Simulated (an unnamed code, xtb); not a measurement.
Final energies of Pb2Cl4, multiplicity 1 in kcal/mol relative to the start "two intended bridges, folded", each level at its own relaxed geometry (xtb for GFN2-xTB, else the unnamed code in def2-TZVP with def2 ECPs; the unnamed code runs restricted). A star marks a level that ends at another structure (bonds, symmetry or shape) than PBE0-D3(BJ). These are local relaxations, not a global search.

The structure taken as zero, at PBE0-D3(BJ)/def2-TZVP with def2 ECPs:

```xyz
6

Pb    -0.4511    -0.5860    -1.9944
Pb    -0.4511    -0.5860     1.9944
Cl     1.0419     1.3538    -2.0826
Cl     1.0419     1.3538     2.0826
Cl     0.8413    -1.8695     0.0000
Cl    -2.0231     0.3342     0.0000
```
Charge 0, spin multiplicity 1.

Some of these ends are very flat (a mode under 20 cm⁻¹), so their symmetry is not resolved and earns no star.

```tsv
start	ends at PBE0-D3(BJ) as	GFN2-xTB	PBE0-D3(BJ)
direct bond, ends staggered	separated Cl2Pb + Cl2Pb (closest contact Pb···Pb 5.1 Å) (D2d)	36.7*	31.5
trans-bent	three-dimensional, 8 bonds (4 Cl with 2 neighbours, 2 Pb with 4 neighbours) (D4h)	8.6	15.0
direct bond, ends eclipsed	separated Cl2Pb + Cl2Pb (closest contact Pb···Pb 11.7 Å) (D2h)	38.4	30.8
two intended bridges, folded	three-dimensional, 6 bonds (2 Cl with 1 neighbour, 2 Cl with 2 neighbours, 2 Pb with 3 neighbours) (C2v)	0.0	0.0
```

* direct bond, ends staggered, GFN2-xTB: separated Cl2Pb + Cl2Pb (closest contact Pb···Cl 7.8 Å) (C1); against PBE0-D3(BJ): another conformation or arrangement.
From the eclipsed start, GFN2-xTB ends in the same D2h arrangement as PBE0-D3(BJ), with the pieces at another distance (closest contact Pb···Pb 9.8 Å).

Spin–orbit coupling is left out, which matters for heavy atoms.
direct bond, ends staggered at PBE0-D3(BJ), direct bond, ends eclipsed at PBE0-D3(BJ): Distances between the pieces and their soft modes are only loosely converged. Both runs kept the symmetry of the start, with Pb facing Pb, so these ends are not bound isomers.

These singlets are restricted.
